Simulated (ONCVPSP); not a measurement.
**erbium: ONCV pseudisation with BLYP, scalar-relativistic reference atom.**

erbium (Er), optimised norm-conserving Vanderbilt (ONCV), made with ONCVPSP 4.0.1 (BLYP, scalar-relativistic). Core [Kr] 4d10, reference 4f11 5s2 5p6 (charge +3). Waves: 5s: rc 1.20 bohr, ncon 4, nbas 8, qcut 4.6 1/bohr, 2 projectors, debl 1.4 Ha; 5p: rc 2.00 bohr, ncon 4, nbas 7, qcut 5.7 1/bohr, 2 projectors, debl 1.7 Ha; d scattering state at 0.07 Ha: rc 2.00 bohr, ncon 4, nbas 8, qcut 5.5 1/bohr, 2 projectors, debl 0.9 Ha; 4f: rc 1.30 bohr, ncon 4, nbas 8, qcut 13.8 1/bohr, 2 projectors, debl 2.8 Ha. Local part: polynomial inside 0.85 bohr (lpopt 5, dvloc0 0 Ha). Core correction: Teter function, fcfact 5.5, rcfact 1.25.

In the s channel the program set the typed energies aside and used -3.007, 0.250 Ha. In the p channel the program set the typed energies aside and used -2.029, 0.250 Ha. In the d channel the program set the typed energies aside and used 0.050, 0.950 Ha.

All-electron outer shells of the reference configuration (BLYP, scalar-relativistic, ld1.x):

| shell | level (eV) | outermost node (bohr) | outermost maximum (bohr) |
| --- | --- | --- | --- |
| 5p | -55.21 | 0.65 | 1.26 |
| 4f | -35.27 | – | 0.51 |

Problem. Estimate the cutoffs (Ha) at which the residual kinetic energy of the hardest occupied pseudo-wave falls to 1 and 0.1 mHa per electron.

Solution. 112 Ha and 129 Ha.

Problem. What does a ghost test show?

Solution. Ghosts flagged at negative energy: s at -222.9 eV, p at -1.86 eV; GHOST(+) flagged for d at 177.7 eV. A true bound ghost makes a file unfit for plane-wave use.

Problem. Which valence shell sets the plane-wave cutoff?

Solution. 5s: 112 Ha for 1 mHa per electron, against 80 Ha for 4f.

4 of 4 tests not solved or not reliable.

Time and hardware: the ONCVPSP run behind this took 7.4 s of wall time on one thread (processor not recorded).
